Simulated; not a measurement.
`B[SiH](F)F` + `CC(O)F` → `BOC(C)F` + `F[SiH2]F`  (cleavage of the B–Si bond)

Calculated with an electronic-structure code (gas phase, PBE0-D4/def2-TZVP geometries, no zero-point term in ΔE). CBS: MP2 limit from def2 TZ/QZ plus the TZ coupled-cluster correction, frozen cores. This one scheme is used for every species. Functionals use def2-TZVPP. B3LYP here is the variant with VWN-RPA as its local correlation; programs differ in this. One conformer a species, not always the lowest.

```
             level  ΔE (eV)
            PBE-D4    -1.67
         r2SCAN-D4    -1.75
          B3LYP-D4    -1.77
           ωB97M-V    -1.78
               PBE    -1.67
     HF/def2-TZVPP    -1.78
SCS-MP2/def2-TZVPP    -1.83
CCSD(T)/def2-TZVPP    -1.77
```

Problem. What does CCSD(T)/CBS give? (Estimate.)

Solution. The calculation gave: -1.75 eV. The listed levels differ from it by 0.08, 0.00, -0.02, -0.03, 0.08, -0.03, -0.08, -0.02 eV.

Largest T1 diagnostic among the species: 0.013.

CCSD(T)/CBS has its own doubt, a few kJ/mol and more with outer-core shells, so smaller differences from it don't rank the levels.

Wall-clock times of runs on species here (5 to 11 atoms): PBE-D4/def2-TZVPP single point (4 runs), 0.55 to 11 s each; CCSD(T)/def2-TZVPP single point (4 runs), 1.7 s to 2.4 min each. They ran on 2 to 4 threads of various Arm Neoverse and Intel Xeon processors. The hosts were shared, so the times are rough. The program was a development build.
